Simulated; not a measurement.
Reaction (formal exchange of groups at a Ge–Se bond): `[OH][GeH2][SeH]` + `C[SiH](O)Cl` → `[OH][GeH2][CH2][SiH](O)Cl` + H₂Se

Isolated molecules relaxed with PBE0-D4/def2-TZVP; ΔE leaves out vibrations. CCSD(T)/CBS adds triple-zeta CCSD(T) − MP2 to the extrapolated MP2 energy (def2 sets, frozen cores). DFT in def2-TZVPP. For Ge, Se outer-core shells are correlated without core-valence functions, which leaves a few kJ/mol of doubt a bond. Scalar relativity is left out up to krypton. Each species was taken in one conformer, which may not be the lowest.

`[OH][GeH2][SeH]`:

Z-matrix (Å, degrees):
```
Ge
Se 1 2.352
O 1 1.777 2 110.9
H 1 1.538 2 104.8 3 120.1
H 1 1.530 2 112.4 3 -115.9
H 2 1.469 1 92.5 3 65.8
H 3 0.960 1 112.1 2 47.3
```

`C[SiH](O)Cl`:

Cartesian coordinates in Å:
```
C 0.737 -0.718 0.595
Si -0.328 0.655 -0.047
O -1.694 0.126 -0.777
Cl 0.805 1.745 -1.386
H 1.617 -0.314 1.100
H 0.177 -1.328 1.308
H 1.080 -1.363 -0.218
H -0.782 1.575 1.015
H -1.614 -0.378 -1.588
```

`[OH][GeH2][CH2][SiH](O)Cl`:

Z-matrix (Å, degrees):
```
Ge
C 1 1.940
O 1 1.805 2 101.8
H 1 1.540 2 113.9 3 -116.1
H 1 1.541 2 113.6 3 116.3
Si 2 1.866 1 113.7 3 -50.3
H 2 1.094 1 109.5 3 -173.4
H 2 1.094 1 107.3 3 70.3
H 3 0.959 1 114.8 2 174.5
O 6 1.625 2 111.2 1 41.6
Cl 6 2.057 2 108.6 1 161.9
H 6 1.480 2 111.0 1 -82.4
H 10 0.973 6 114.8 2 -10.4
```

H₂Se:

Z-matrix (Å, degrees):
```
Se
H 1 1.467
H 1 1.467 2 91.2
```

```
             level  ΔE (kcal/mol)  difference from CCSD(T)/CBS
         r2SCAN-D4           14.2                          1.9
           ωB97X-V           13.0                          0.7
           ωB97M-V           12.9                          0.6
            B2PLYP           14.5                          2.2
     HF/def2-TZVPP           17.3                          5.0
SCS-MP2/def2-TZVPP           13.1                          0.8
     HF/def2-QZVPP           17.4                          5.1
    MP2/def2-QZVPP           12.8                          0.5
SCS-MP2/def2-QZVPP           13.3                          1.0
      HF/CBS(def2)           17.4                          5.1
       CCSD(T)/CBS           12.3                            0
```

Largest T1 diagnostic among the species: 0.011.

The D4 term adds −2.1 kcal/mol with B3LYP and −1.2 kcal/mol with PBE0; it sums over pairs of atoms, weighted by their polarisabilities, and B3LYP, whose exchange is more repulsive, gets the larger term. In def2-TZVPP, CCSD(T) changes the Hartree–Fock value by −5.4 kcal/mol (the triples alone add −0.5 kcal/mol) and MP2 changes it by −4.8 kcal/mol.

B3LYP here is the variant with VWN-RPA as its local correlation; programs differ in this.

CCSD(T)/CBS has its own doubt, a few kJ/mol and more with outer-core shells, so smaller differences from it don't rank the levels.

Wall times of runs on species here (3 to 13 atoms): PBE0-D4/def2-TZVPP single point (4 runs), 0.56 to 4.5 s each on 2 threads, plus one NVIDIA H100 GPU for one of the runs; CCSD(T)/def2-QZVPP single point, 7.5 s on 2 threads; B97M-V/def2-TZVPP single point (3 runs), 2.3 to 15 s each on 2 threads; wB97M-V/def2-TZVPP single point (4 runs), 1.8 to 17 s each on 2 threads, plus one NVIDIA H100 GPU for one of the runs; PBE0-D4/def2-TZVP relaxation (4 runs), 3.7 to 74 s each on 2 threads, plus one NVIDIA H100 GPU for one of the runs; PBE0-D4/def2-TZVP vibrational analysis (3 runs), 4.5 s to 2.5 min each on 2 threads. They ran on AMD EPYC 7R13 or Arm Neoverse V1 (where recorded). Some hosts and some GPUs were shared, so the times are rough. The program was a development build.
